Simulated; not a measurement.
One start relaxed at several levels (unnamed code in def2-TZVP; the program runs unrestricted): CH6Si2, multiplicity 3.

```xyz
9

Si     1.4469     0.3970     0.2306
C     -0.0661     0.8450    -0.7854
Si    -1.4432    -0.3197    -0.3354
H      1.8802    -0.9799    -0.0354
H      1.1444     0.5622     1.6490
H      2.5452     1.3523    -0.0816
H     -2.6437     0.0294    -1.1360
H     -1.7751    -0.1667     1.0919
H     -1.0886    -1.7197    -0.5977
```
Charge 0, spin multiplicity 3.

Bonds are judged by distance (1.2 times the sum of covalent radii, 1.32 for bridging hydrogen, 1.5 where pieces are held stiffly; atoms across a flat four-ring of two O, N, S or halogen bridges, and doubly bridged s-block atoms, are not joined).

The multiplicity alone is fixed; the levels may sit in different spatial states.

```tsv
level	first stationary point	lowering from it (kcal/mol)	final structure	point group	C–Si bonds (Å)	Si–H bonds (Å)	lowest mode (cm⁻¹)	rough cost (core-s, shared machine)
PBE	minimum	0.0	same bonds	D3h	1.821	1.499	36	200
r2SCAN	minimum	0.0	same bonds	D3h	1.817	1.488	34	300
B3LYP (VWN5)	minimum	0.0	same bonds	D3h	1.821	1.485	34	200
PBE0	minimum	0.0	same bonds	D3h	1.819	1.489	34	200
```

No other multiplicity that converged ends lower.
PBE, B3LYP (VWN5), PBE0: At the end point <S²> = 2.01.
r2SCAN: At the end point <S²> = 2.02.
